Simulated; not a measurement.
Geometry optimisation, RHF/STO-3G.

The input (input.yaml):

```yaml
crystal:
  periodic: [false, false, false]
  atoms:
    - { symbol: C, position_ang: [-1.3915, 0.4897, 0.18] }
    - { symbol: C, position_ang: [-0.2837, -0.2785, -0.4054] }
    - { symbol: Al, position_ang: [0.2579, -1.7179, 0.847] }
    - { symbol: Si, position_ang: [1.2603, 0.8415, -0.7933] }
    - { symbol: Cl, position_ang: [1.76405, 0.6474, -2.77592] }
    - { symbol: H, position_ang: [-2.3115, -0.1129, 0.3526] }
    - { symbol: H, position_ang: [-1.123, 1.023, 1.1283] }
    - { symbol: H, position_ang: [-1.7132, 1.3357, -0.5613] }
    - { symbol: H, position_ang: [-0.6023, -0.7452, -1.3055] }
    - { symbol: H, position_ang: [1.4873, -2.6989, 0.4841] }
    - { symbol: H, position_ang: [-0.4438, -1.8684, 2.2968] }
    - { symbol: H, position_ang: [0.94882, 2.19004, -0.45893] }
    - { symbol: H, position_ang: [2.3692, 0.25852, 0.07965] }
basis:
  gaussian: { orbitals: STO-3G }
hamiltonian:
  xc: hf
relax:
  f_tol: 0.015
  max_steps: 40
output:
  orbitals: {}
```

Run as:

```bash
$ dft run input.yaml --threads 1 --pin off --max-ram 2048MiB --backend cpu --events-out ev --progress --plain --runs-dir out
```

Problem. Where does it end, and by what steps?

Solution. The run ended unconverged. Limits of this set-up: minimal basis. After 39 steps the energy has fallen by 1.660 eV; Cl5 moved furthest, 2.78 Å. Joined: Al3–Cl5.

```tsv
step	energy less start (eV)	largest force component (eV/Å)	accepted
0	0.0000	4.625	yes
2	-1.2016	0.363	yes
4	-1.2158	0.043	yes
6	-1.2165	0.063	yes
8	-1.2184	0.024	yes
10	-1.2185	0.044	yes
12	-1.2189	0.132	no
14	-1.2204	0.100	yes
16	-1.2224	0.177	yes
18	-1.2260	0.155	yes
20	-1.2416	0.139	yes
22	-1.2536	0.288	yes
24	-1.2830	0.201	yes
26	-1.2996	0.260	yes
28	-1.3352	0.129	yes
30	-1.3832	0.251	yes
32	-1.4636	0.652	yes
34	-1.5692	0.695	yes
36	-1.6334	0.533	yes
38	-1.6546	0.276	no
39	-1.6605	0.045	yes
```

```xyz
13
Properties=species:S:1:pos:R:3
C -1.388 0.505 0.582
C -0.403 -0.130 -0.426
Al 0.497 -1.740 0.191
Si 1.036 0.967 -0.837
Cl 2.558 -0.486 -0.362
H -2.205 -0.179 0.802
H -0.902 0.737 1.526
H -1.837 1.426 0.213
H -0.946 -0.325 -1.343
H 0.565 -2.873 -0.750
H 0.626 -1.908 1.651
H 1.290 1.305 -2.198
H 1.325 2.067 0.021
```

Time of the run: 66 s on 1 thread of Arm Neoverse V1 (shared host), peak memory 0.23 GiB.
